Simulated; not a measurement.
The bromine ion Br3+, configuration [Ar] 3d8 4s2 4p2 4f2 (not the ground configuration).

Calculated with a radial shooting solver on a logarithmic mesh with Libxc functionals: scalar-relativistic Kohn-Sham, PBEsol, spin-polarised, spherical densities, point nucleus; open shells are filled with parallel spins first.

Energy parts (eV):
| part | energy |
|---|---|
| total | -70583.588 |
| kinetic | 72118.673 |
| electron-nucleus | -167865.482 |
| Hartree | 27537.835 |
| exchange-correlation | -2374.614 |

Orbitals (lengths in bohr, moments of r in powers of bohr; <r^-3> diverges for s and p1/2; r(max) is where P^2 peaks):
orbital,occ.,eigenvalue (eV),<r^-3>,<r>,<1/r>,r(max)
1s up,1,-13398.03,-,0.04277,35.64,0.02793
1s down,1,-13397.76,-,0.04277,35.64,0.02793
2s up,1,-1824.852,-,0.1896,7.891,0.1593
2s down,1,-1822.364,-,0.1895,7.898,0.1593
2p up,3,-1620.619,1354,0.1655,7.724,0.1275
2p down,3,-1618.621,1356,0.1654,7.730,0.1275
3s up,1,-320.6830,-,0.5411,2.649,0.4797
3s down,1,-316.9679,-,0.5419,2.642,0.4803
3p up,3,-255.8493,208.9,0.5488,2.509,0.4750
3p down,3,-252.1033,207.4,0.5498,2.502,0.4757
3d up,5,-149.1857,25.98,0.5497,2.267,0.4177
3d down,3,-145.1626,25.82,0.5515,2.261,0.4191
4s up,1,-72.9510,-,1.401,0.9621,1.270
4s down,1,-69.0133,-,1.402,0.9639,1.267
4p up,2,-56.2092,30.15,1.546,0.8616,1.383
4p down,0,-52.2753,30.12,1.553,0.8595,1.382
4d up,0,-32.1206,2.686,1.967,0.6646,1.699
4d down,0,-28.4759,2.588,2.006,0.6522,1.721
5s up,0,-25.7328,-,3.081,0.4305,2.928
5p up,0,-20.8522,7.136,3.464,0.3823,3.303
4f up,2,-14.3591,0.09895,3.213,0.3689,2.752
5f up,0,-7.7618,0.04355,6.522,0.2062,6.640

The highest occupied level is 4f up at -14.359 eV. The configuration is held as typed, so some empty levels lie below it. Spin moment in Bohr magnetons: 6.

Run on one thread of a shared host, so times are rough (Arm Neoverse V2): 0.2 s of CPU time, 0.2 s wall, 15 iterations on 2501 mesh points.
